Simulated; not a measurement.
Initial-state core-level shifts of neutral actinium when its valence configuration changes from [Rn] 6d1 7s2. Method: scalar-relativistic Kohn-Sham, SCAN, spin-unpolarised, spherical densities, finite nucleus; meta-GGA in the generalised Kohn-Sham scheme; Fermi nuclear charge, rms radius 5.6697 fm; computed with a radial shooting solver on a logarithmic mesh with Libxc functionals. Shifts are changes of the shell-averaged eigenvalues in eV (positive: less bound); the change of the density at the nucleus, which sets a Mossbauer isomer shift, is in e/bohr^3, on a base of 5.308e+06.

| valence | 4s | 4f | 5s | 5d | density at nucleus |
|---|---|---|---|---|---|
| 6d1 7p2 | -2.662 | -2.657 | -2.688 | -2.661 | -228.7 |
| 6d2 7s1 | +0.793 | +0.797 | +0.760 | +0.769 | -127.5 |
| 6d2 7p1 | -0.516 | -0.510 | -0.566 | -0.544 | -233.7 |
| 6d1 7s1.5 7p0.5 | -0.744 | -0.743 | -0.753 | -0.745 | -65.1 |
| 7s2 7p1 | -2.505 | -2.508 | -2.476 | -2.463 | +11.2 |
| 6d1 7s1 7p1 | -1.419 | -1.417 | -1.435 | -1.420 | -122.7 |
| 5f1 6d2 | +0.120 | +0.134 | +0.077 | +0.006 | -250.3 |

Run times: 8 timed runs behind this took 0.21 to 0.58 s of wall time each (median 0.23 s), on one thread (processor not recorded).
